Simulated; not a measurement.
Values are calculated unless marked as measured or tabulated.
Species: Zn I. Configuration: [Ar] 3d10 4s2 (the NIST ground configuration). Level of theory: scalar-relativistic Kohn-Sham, PBE, spin-unpolarised, spherical densities, finite nucleus; Fermi nuclear charge, rms radius 3.9283 fm (a radial shooting solver on a logarithmic mesh with Libxc functionals).

X-ray form factor f0, the Fourier transform of the density (f0(0) = 30):

sin(theta)/lambda (1/angstrom),f0 (electrons)
0.05,29.420
0.1,27.955
0.15,26.109
0.2,24.204
0.25,22.357
0.3,20.591
0.4,17.340
0.5,14.540
0.6,12.255
0.8,9.145
1,7.437
1.25,6.268
1.5,5.464
2,4.055

Time and hardware: the run behind this needed 0.12 s of wall time on one thread (processor not recorded).
